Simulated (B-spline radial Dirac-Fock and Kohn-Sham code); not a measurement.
**Bk³⁺: non-radiative channels of the L2 vacancy**

System: berkelium as Bk³⁺, 1s2 2s2 2p6 3s2 3p6 3d10 4s2 4p6 4d10 4f14 5s2 5p6 5d10 5f8 6s2 6p6, inside a Watson sphere of charge -3 and radius 1.8 Å (a model of the Madelung potential; inside it an electron's potential energy is raised by 24.0 eV).

Model: independent-particle rates on relativistic LDA orbitals of the hole state (multipoles up to L = 3, Coulomb Auger matrix elements, transition energies from Dirac-Fock). Program: a radial B-spline solver. Kinetic energies are configuration averages from the vacuum level; the two-hole energies are estimated from single-hole states.

```tsv
transition	kinetic energy (eV)	width (meV)	share (%)
L2-L3M4	419.5	1340	23.8
L2-L3M5	658.4	295	5.2
L2-L3N2	3293.0	262	4.6
L2-L3N4	3908.3	272	4.8
L2-M1M2	11567.2	155	2.7
L2-M2M3	13130.5	358	6.3
L2-M2M4	13760.4	156	2.8
L2-M2M5	13975.8	221	3.9
L2-M3M4	14920.7	180	3.2
L2-M4M5	15764.7	501	8.9
```

Coster-Kronig rates are the weakest part of this model and often come out 1.5 to 2.5 times too large. The listed channels hold 66 % of the non-radiative rate. Summed by principal shells, of 5.65 eV in all: LMM 34.1 %, LLM 29.0 %, LMN 15.3 %, LLN 12.4 %, LMO 3.3 %, LLO 2.7 %.

Values without a named source are computed, but for edge energies of neutral atoms, which are taken from tables.
